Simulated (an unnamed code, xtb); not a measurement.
**Two isomers of C6H6FS+**

We compare X, `Cc1c[s+]ccc1F`, a singlet, with Y, `FCc1cccc[s+]1`, a singlet. Both are isolated ions in the gas phase, relaxed with r2SCAN-D4/def2-SVP; the shapes shown needn't be the lowest conformers.

X (Å):

```xyz
14

C    -1.9272    1.8377   -0.6220
C    -0.6048    1.1721   -0.4129
C     0.1138    1.3155    0.7651
C     1.9788   -0.2647   -0.2898
C     1.1581   -0.3157   -1.3976
C    -0.0632    0.3683   -1.4455
F    -0.7723    0.2586   -2.5404
S     1.6183    0.6108    1.1147
H    -2.2210    2.4308    0.2525
H    -2.7064    1.0845   -0.8217
H    -1.8885    2.4959   -1.5047
H    -0.2748    1.9303    1.5853
H     2.9337   -0.8006   -0.2550
H     1.4572   -0.9035   -2.2712
```

Y (Å):

```xyz
14

C    -2.1365    1.3966    0.4034
C    -0.8753    0.9399   -0.2919
C     0.3635    1.4893    0.0229
C     1.5598    1.1024   -0.5904
C     1.6324    0.1180   -1.5883
C     0.5131   -0.5505   -2.0451
F    -1.8279    2.3611    1.3098
S    -1.0606   -0.2786   -1.4754
H    -2.6158    0.5416    0.9171
H    -2.8533    1.7974   -0.3384
H     0.3733    2.2643    0.7947
H     2.4851    1.5935   -0.2742
H     2.6005   -0.1391   -2.0280
H     0.5649   -1.3207   -2.8230
```

Task: Estimate E(Y) − E(X) at the level CCSD(T)/def2-SVP + ΔMP2/def2-TZVPP.

Result: Calculated at CCSD(T)/def2-SVP + ΔMP2/def2-TZVPP: E(Y) − E(X) = +31.7 kJ/mol, so structure X lies lower.

The same difference at several levels:

```csv
level,geometry,E(Y) − E(X) (kJ/mol),departure from the last row (kJ/mol),"job, with rough time for the two"
GFN2-xTB,GFN2-xTB,+31.4,−0.3,optimisation
HF/STO-3G,GFN2-xTB,+52.1,+20.5,"single point, 0.42 s"
r2SCAN-D4/def2-SVP//GFN2-xTB,GFN2-xTB,+43.9,+12.2,"single point, 4.5 s"
r2SCAN-D4/def2-SVP,r2SCAN-D4/def2-SVP,+42.8,+11.1,"optimisation, 32 s"
HF/def2-SVP,r2SCAN-D4/def2-SVP,+19.2,−12.4,part of the CCSD(T) run
MP2/def2-SVP,r2SCAN-D4/def2-SVP,+35.3,+3.6,part of the CCSD(T) run
CCSD(T)/def2-SVP,r2SCAN-D4/def2-SVP,+31.7,0.0,single point
CCSD(T)/def2-SVP + ΔMP2/def2-TZVPP,r2SCAN-D4/def2-SVP,+31.7,,"single point, 95 s"
```

As drawn, both hold the same kinds of bond in the same numbers. Structure X has 1 methyl group, Y 0.

None of the levels shown reverses the order. The largest departure from CCSD(T)/def2-SVP + ΔMP2/def2-TZVPP is that of HF/STO-3G, 20.5 kJ/mol. The last row adds to CCSD(T) the change of the MP2 difference between the two basis sets, here 0.0 kJ/mol.

With thermal terms from frequencies at re-optimised GFN2-xTB minima (ideal gas, soft modes damped towards free rotors, one conformer each, 298.15 K, 1 atm): on the last row, ΔE + ΔZPE = +31.5, ΔH = +31.0, ΔG = +31.3 kJ/mol.

The correlated steps freeze 12 core orbitals. Codes used: unnamed code, xtb 6.7.1; the last row on 4 threads of Arm Neoverse V1 on a shared host.
